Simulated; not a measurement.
# Molecular dynamics of Zn₁₂H₂S

input.yaml

```yaml
crystal:
  lattice:
    - [5.32, 0.0, 0.0]
    - [2.66, 4.607255, 0.0]
    - [0.0, 0.0, 15.93696]
  atoms:
    - { symbol: Zn, position: [0.0, 0.0, 0.0627472] }
    - { symbol: Zn, position: [0.5, 0.0, 0.0627472] }
    - { symbol: Zn, position: [0.0, 0.5, 0.0627472] }
    - { symbol: Zn, position: [0.5, 0.5, 0.0627472] }
    - { symbol: Zn, position: [-0.1668378, 0.33684713, 0.22794562] }
    - { symbol: Zn, position: [0.33398628, 0.33674789, 0.22794045] }
    - { symbol: Zn, position: [-0.16612764, 0.83648188, 0.22815645] }
    - { symbol: Zn, position: [0.33409623, 0.83577857, 0.22800727] }
    - { symbol: Zn, position: [0.00190492, 0.00432801, 0.39262069] }
    - { symbol: Zn, position: [0.50192737, 0.00477257, 0.39092395] }
    - { symbol: Zn, position: [0.00263494, 0.50385102, 0.39178173] }
    - { symbol: Zn, position: [0.50234246, 0.50405961, 0.39923524] }
    - { symbol: S, position: [0.52968484, 0.64768104, 0.6051925] }
    - { symbol: H, position: [0.69374004, 0.72696408, 0.55938946] }
    - { symbol: H, position: [0.28311547, 0.88385013, 0.57838502] }
basis:
  ecutwfc: 420.0
kpoints:
  mp_grid: { grid: [3, 3, 1] }
hamiltonian:
  xc: pbe
  dispersion: d3bj
scf:
  occupations: { method: fermi_dirac, width: 0.05 }
  lower_state_search: "off"
md:
  timestep: 0.5
  n_steps: 300
  ensemble: nve
  temperature: 600.0
  initial_velocities: maxwell_boltzmann
  seed: 69785
  constraints: [{ sites: [0, 1, 2, 3] }]
```

Run as:

```bash
$ dft run input.yaml --threads 2 --pin off --max-ram 5120MiB --backend cpu --events-out ev --progress --plain --runs-dir out
```

It starts from a relaxed structure.

Output, in part (step lines):

```
md step     0: t =     0.00 fs  T =   600.0 K  F+E_penalty+E_count = -40765.25140203 eV  E_kin = 0.853116 eV  conserved = -40764.39828604 eV  (12 SCF iters)
[... lines left out ...]
```

The steps, from the saved trajectory:

```
time (fs)  T (K)  potential energy less start (eV)  conserved less start (meV/atom)
        0    600                             0.000                             0.00
        5    536                             0.091                             0.06
       10    507                             0.134                             0.09
       15    516                             0.121                             0.04
       20    485                             0.164                             0.02
       25    417                             0.261                             0.04
       30    354                             0.350                             0.07
       35    355                             0.349                             0.01
       40    332                             0.382                             0.01
       45    280                             0.456                             0.06
       50    256                             0.491                             0.08
       55    289                             0.443                             0.04
       60    311                             0.412                             0.03
       65    281                             0.455                             0.07
       70    285                             0.449                             0.07
       75    345                             0.362                             0.00
       80    332                             0.381                             0.00
       85    282                             0.453                             0.07
       90    280                             0.457                             0.07
       95    268                             0.473                             0.04
      100    280                             0.456                             0.02
      105    244                             0.506                             0.04
      110    192                             0.581                             0.08
      115    234                             0.522                             0.03
      120    257                             0.488                             0.01
      125    240                             0.512                             0.04
      130    246                             0.505                             0.08
      135    269                             0.471                             0.07
      140    331                             0.382                             0.00
      145    382                             0.310                            -0.01
      150    360                             0.343                             0.06
```

All steps were run. The conserved energy stayed within 0.093 meV per atom of its start (net change 0.058 meV per atom), so the integration is sound. Over the second half the temperature averaged 0.46 of the 600 K drawn at the start: a run that starts near a minimum puts about half its kinetic energy into the potential. A run of 0.15 ps of so small a system gives no equilibrium averages. Limits of this set-up: thin slab, slab without dipole correction.

Mean squared displacements from the first frame to the last: Zn 0.05 Å², S 0.83 Å², H 5.99 Å².

Last frame:

```xyz
15
Lattice="5.3200 0.0000 0.0000 2.6600 4.6073 0.0000 0.0000 0.0000 15.9370" Properties=species:S:1:pos:R:3
Zn 0.000 0.000 1.000
Zn 2.660 0.000 1.000
Zn 1.330 2.304 1.000
Zn 3.990 2.304 1.000
Zn -0.195 1.578 3.453
Zn 2.441 1.545 3.770
Zn 1.131 3.785 3.672
Zn 3.787 3.820 3.891
Zn -0.090 -0.104 6.529
Zn 2.622 -0.136 6.205
Zn 1.221 2.191 6.504
Zn 3.945 2.119 6.550
S 4.389 2.202 10.084
H 3.856 3.515 9.908
H 3.553 2.048 11.130
```

The run took 15 min on 2 threads of Intel(R) Xeon(R) Platinum 8488C (Sapphire Rapids), on a shared host, peak memory 0.89 GiB.
